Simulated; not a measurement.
Reactions of H7NO4Si2, SMILES `O[SiH2]N[Si](O)(O)O`.

Isolated molecules relaxed with PBE0-D4/def2-TZVP; ΔE leaves out vibrations. CCSD(T)/CBS adds triple-zeta CCSD(T) − MP2 to the extrapolated MP2 energy (def2 sets, frozen cores). This one scheme is used for every species. DFT in def2-TZVPP. For Ge outer-core shells are correlated without core-valence functions, which leaves a few kJ/mol of doubt a bond. Scalar relativity is left out up to krypton. Each species was taken in one conformer, which may not be the lowest.

```csv
reaction,CCSD/CBS(def2) (kJ/mol),r2SCAN-D4 (kJ/mol),CCSD(T)/CBS(def2) (kJ/mol)
`O[SiH2]N[Si](O)(O)O` + `OCF` → `O[SiH2]OCF` + `N[Si](O)(O)O`,-25,-22,-23
`O[SiH2]N[Si](O)(O)O` + `OCS` → `O[SiH2]OCS` + `N[Si](O)(O)O`,-42,-46,-43
`O[SiH2]N[Si](O)(O)O` + `C=C=CO` → `C=C=C(O)[SiH2]O` + `N[Si](O)(O)O`,72,70,71
`O[SiH2]N[Si](O)(O)O` + `N[SiH2]N` → `N[SiH2]N[SiH2]O` + `N[Si](O)(O)O`,4,6,5
`O[SiH2]N[Si](O)(O)O` + `[NH2][GeH2][OH]` → `O[SiH2][NH][GeH2][OH]` + `N[Si](O)(O)O`,-6,-6,-7
`O[SiH2]N[Si](O)(O)O` + `N#CN` → `N#CN[SiH2]O` + `N[Si](O)(O)O`,8,11,9
`O[SiH2]N[Si](O)(O)O` + `O[Si@H](Cl)[Si@@H](O)F` → `O[SiH](Cl)[Si](O)(O)O` + `O[SiH2]N[SiH](O)F`,-2,2,-1
```

Largest T1 diagnostic: 0.014, for `N#CN`.

Wall times of runs on species here: PBE0-D4/def2-TZVP vibrational analysis (9 runs), 12 s to 3.6 min each. They ran on 2 to 4 threads of various AMD EPYC, Arm Neoverse and Intel Xeon processors (where recorded). Some shared hosts; development build.
